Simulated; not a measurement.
Ionisation ladder of dysprosium, from Dy24+ to Dy28+. Each ion is in the ground configuration listed by NIST, and IE = E(next ion) - E(this ion). Calculated with a radial shooting solver on a logarithmic mesh with Libxc functionals: Dirac Kohn-Sham, PBEsol, spin-unpolarised, spherical densities, finite nucleus; open shells fill j = l - 1/2 first; Fermi nuclear charge, rms radius 5.2218 fm.

| species | configuration | E (hartree) | IE, Delta-SCF (eV) | -e(HOMO) (eV) | HOMO | <r> HOMO (bohr) | IE, NIST (eV) | kind | error (eV) |
|---|---|---|---|---|---|---|---|---|---|
| Dy24+ | [Kr] 4d6 | -11911.0101 | 829.48 | 808.26 | 4d5/2 | 0.530 | 827 | theory | +2.5 |
| Dy25+ | [Kr] 4d5 | -11880.5274 | 872.32 | 850.80 | 4d5/2 | 0.525 | 872 | theory | +0.3 |
| Dy26+ | [Kr] 4d4 | -11848.4703 | 925.75 | 903.69 | 4d3/2 | 0.513 | 924 | theory | +1.8 |
| Dy27+ | [Kr] 4d3 | -11814.4495 | 970.27 | 947.91 | 4d3/2 | 0.508 | 969 | theory | +1.3 |
| Dy28+ | [Kr] 4d2 | -11778.7929 | 1015.4 | 992.72 | 4d3/2 | 0.503 | 1014 | theory | +1.4 |

Reference values: NIST Atomic Spectra Database (exp. = measured, semi-emp. = semi-empirical, theory = theoretical value adopted there). The ionisation energy per charge of the ion left behind rises most, in proportion, at Dy26+ ([Kr] 4d4), from 33.551 to 34.287 eV. Spin polarisation and multiplet splitting are left out, so open shells lie too high by an amount that depends on their filling.

Beside tabulated values, note that spin-unpolarised runs miss the spin-polarisation part of the exchange energy of open shells.

Cost: 6 timed runs behind this took 0.11 to 5.3 s of wall time each (median 0.11 s), on one thread (processor not recorded).
